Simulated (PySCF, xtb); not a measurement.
B2(mu-H)2(H)4 (B₂H₆), SMILES B.B (of the two monomers; the molecule is their bridged dimer), neutral, multiplicity 1.

Harmonic wavenumbers (cm⁻¹) from GFN2-xTB (xtb) at its own minimum, in rising order: 385, 640, 683, 798, 835, 915, 1059, 1153, 1176, 1187, 1431, 1467, 1609, 1893, 2601, 2602, 2627, 2635.

Q: What does PySCF with PBE0-D3(BJ)/def2-TZVP give at its own minimum? (An estimate is asked for; the answer gives what the named calculation found.)

A: 328, 828, 848, 902, 911, 930, 980, 991, 1181, 1189, 1725, 1897, 2043, 2193, 2606, 2620, 2699, 2715. Paired by order, the mean absolute difference is 138 cm⁻¹ and the zero-point energies are 36.7 and 39.4 kcal/mol.
